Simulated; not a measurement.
Question: Spin polarisation of the 7p3 shell in Mc. Start: [Rn] 5f14 6d10 7s2 7p(up 1.5, down 1.5); electrons of 7p are moved from spin down to spin up, other shells keep equal spins. All-electron calculation, scalar-relativistic Kohn-Sham, PBE, spin-polarised, spherical densities, point nucleus. Program: a radial shooting solver on a logarithmic mesh with Libxc functionals. Estimate the energy gained and the exchange splitting at a moment of 3 Bohr magnetons.

Answer: At moment 3 the spin-polarisation energy is -1.231 eV and the 7p exchange splitting 1.716 eV, that is 0.572 eV per Bohr magneton; E = -I m^2/4 would give I = 0.547 eV.

Of two timed runs behind this, the shorter needed 0.47 s of wall time and the longer 0.48 s, on one thread (processor not recorded).
